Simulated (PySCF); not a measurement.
## Polarisability and C₆ of Rn(48+) (radon, charge +48)

[Kr] 4d2, high-spin 3F determinant. All numbers are calculated (PySCF 2.14, the non-relativistic Hamiltonian (point nucleus), in an uncontracted even-tempered set (17 s from 6.1 bohr⁻², ratio 2.5; 11 p from 8 bohr⁻², ratio 2.5; 8 d from 8 bohr⁻², ratio 2.5; 4 f from 32 bohr⁻², ratio 2.7; 3 g from 49 bohr⁻², ratio 2.7)). Coupled (time-dependent) response in atomic units; α is the mean over directions.

```json
{"method": "UHF", "mean α (bohr³)": "0.02868", "C₆ (like pair)": "0.006745", "S(−4)": "0.0003538"}
```

S(−4) is the Cauchy moment in α(ω) = α(0) + S(−4) ω² + …

Spin-orbit coupling is absent.

α(iu) at UHF:

| u (hartree) | α(iu) (bohr³) |
| --- | --- |
| 0 | 0.02868 |
| 1.00 | 0.02833 |
| 2.00 | 0.02734 |
| 4.00 | 0.02408 |
| 6.00 | 0.02029 |
| 8.00 | 0.01687 |
| 10.0 | 0.01410 |
| 15.0 | 0.009605 |
| 20.0 | 0.007178 |
| 30.0 | 0.004801 |
| 50.0 | 0.002935 |

For an ion, C₆ is the dispersion term alone; charge-induced terms of lower order in 1/R come first.

A non-relativistic calculation at this Z misses sizeable relativistic shifts. Spin-orbit coupling is strong in this species (close to jj coupling), so the high-spin LS determinant is a model state, not a physical level.
